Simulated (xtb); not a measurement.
N-methylbut-3-yn-1-amine (C5H9N), SMILES CNCCC#C. All values are semi-empirical tight-binding results from xtb (GFN2-xTB unless named), good for trends rather than for accurate numbers. Geometry optimised at GFN2-xTB. One conformer was computed; it need not be the lowest.

Computed properties:
```
Item                                              Value
----------------------------------------  -------------
orbital gap                                     5.70 eV
dipole moment                                    1.16 D
zero-point energy                         79.8 kcal/mol
G − E(el) at 298.15 K (modified RRHO)     60.0 kcal/mol
static polarisability (D4 model)             67.4 bohr³
solvation energy, GFN2-xTB/ALPB(water)    -2.3 kcal/mol
solvation energy, GFN2-xTB/ALPB(toluene)  -5.1 kcal/mol
```

Computed IR lines (harmonic; lines under 4 % of the strongest left out, lines within 3 cm⁻¹ merged):
ν (cm⁻¹): 641 (m), 664 (m), 806 (w), 831 (s), 990 (w), 998 (w), 1028 (w), 1073 (w), 1101 (w), 1144 (w), 1173 (w), 1204 (w), 1260 (w), 1349 (w), 1406 (w), 1422 (w), 2297 (m), 2797 (s), 2849 (vs), 2938 (w), 2954 (s), 2970 (m), 3001 (m), 3022 (m), 3340 (w) (against the strongest line: vs over 80 %, s over 45 %, m over 15 %, w over 4 %, vw less)
